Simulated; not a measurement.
The numbers below are computed, except where a source is named.
The fermium ion Fm+, 99 electrons, occupied as [Rn] 5f12 7s1. Code: a radial shooting solver on a logarithmic mesh with Libxc functionals. Model: scalar-relativistic Kohn-Sham, exchange-only PBE, spin-polarised, spherical densities, point nucleus; open shells are filled with parallel spins first (spin-orbit coupling, left out, can overturn this in heavy ions).

Local quantities along the radius. ELF = 1/(1 + alpha^2) is the electron localisation function; alpha = (tau - tau_W)/tau_unif compares the Pauli kinetic energy density with that of the uniform gas (summed over spins); r v_xc is r times the local exchange-correlation potential of spin up (hartree bohr); s = |grad rho|/(2 (3 pi^2)^(1/3) rho^(4/3)) is the reduced gradient; 4 pi r^2 rho is in e/bohr. tau is taken from the large components.

r (bohr)    ELF    alpha   r v_xc       s  4 pi r^2 rho
0.001521  0.999  0.02584  -0.2278  0.8099         56.39
0.001785  0.999  0.02962  -0.2471  0.7690         66.41
0.002095  0.999  0.03452  -0.2685  0.7366         77.48
0.002458  0.998  0.04098  -0.2917  0.7125         89.40
0.002885  0.998  0.04970  -0.3165  0.6961         101.8
0.003385  0.996  0.06177  -0.3426  0.6873         114.2
0.003973  0.994  0.07892  -0.3693  0.6859         126.0
0.004662  0.989   0.1040  -0.3960  0.6919         136.1
0.005471  0.980   0.1417  -0.4219  0.7046         143.8
0.006369  0.963   0.1964  -0.4447  0.7220         148.1
0.007474  0.924   0.2861  -0.4661  0.7431         148.9
0.008771  0.845   0.4279  -0.4841  0.7608         145.9
0.01029   0.707   0.6442  -0.4986  0.7631         140.1
0.01208   0.531   0.9395  -0.5104  0.7313         133.6
0.01418   0.391    1.249  -0.5214  0.6473         129.2
0.01663   0.335    1.410  -0.5396  0.5163         130.1
0.01952   0.370    1.305  -0.5814  0.3826         138.9
0.02291   0.485    1.030  -0.6511  0.2995         155.4
0.02688   0.626   0.7722  -0.7317  0.2835         176.0
0.03155   0.723   0.6184  -0.8049  0.3180         194.0
0.03673   0.748   0.5801  -0.8569  0.3762         201.8
0.0431    0.694   0.6642  -0.8866  0.4419         196.1
0.05058   0.549   0.9072  -0.8917  0.4767         179.6
0.05935   0.391    1.249  -0.8883  0.4273         163.6
0.06965   0.355    1.347  -0.9215  0.2955         160.7
0.08174   0.473    1.056   -1.028  0.2029         174.5
0.09592   0.636   0.7569   -1.151  0.2215         192.8
0.1126    0.701   0.6531   -1.224  0.3112         195.5
0.1321    0.619   0.7842   -1.224  0.4121         173.6
0.155     0.412    1.196   -1.171  0.4287         142.1
0.1805    0.321    1.455   -1.159  0.2862         126.8
0.2118    0.462    1.078   -1.295  0.1588         134.7
0.2485    0.660   0.7177   -1.448  0.2050         147.1
0.2916    0.710   0.6386   -1.492  0.3388         137.5
0.3422    0.597   0.8222   -1.408  0.4889         104.3
0.4016    0.364    1.322   -1.259  0.5365         70.31
0.4713    0.308    1.499   -1.195  0.3580         54.06
0.5531    0.505   0.9903   -1.314  0.2443         51.98
0.649     0.636   0.7565   -1.399  0.3084         50.04
0.7616    0.595   0.8246   -1.388  0.4113         42.17
0.8938    0.493    1.013   -1.325  0.4776         31.97
1.041     0.444    1.119   -1.266  0.4954         23.99
1.221     0.470    1.062   -1.216  0.5198         17.89
1.433     0.512   0.9769   -1.150  0.6049         12.93
1.682     0.494    1.012   -1.046  0.7628         8.549
1.973     0.391    1.247  -0.9174  0.9867         5.042
2.316     0.245    1.754  -0.7987   1.248         2.695
2.718     0.151    2.367  -0.7120   1.466         1.389
3.189     0.151    2.375  -0.6516   1.586        0.7480
3.742     0.254    1.715  -0.5930   1.764        0.4264
4.392     0.445    1.116  -0.5183   2.238        0.2359
5.113     0.607   0.8039  -0.4690   3.128        0.1189
6         0.681   0.6843  -0.4474   4.897       0.04725
7.041     0.635   0.7582  -0.3875   8.511       0.01422
8.262     0.430    1.151  -0.2701   16.52      0.003031
9.696     0.143    2.443  -0.1537   36.15     0.0004327

On this mesh the ELF has minima near r = 0.017, 0.070, 0.18, 0.47, 1.0, 3.2 bohr, which separate the shells, and maxima near 0.037 (0.75), 0.11 (0.70), 0.29 (0.71), 0.65 (0.64), 1.4 (0.51), 6.0 (0.68).

The run behind this took 0.38 s on one thread of Arm Neoverse V2. The host was shared, so the time is rough.
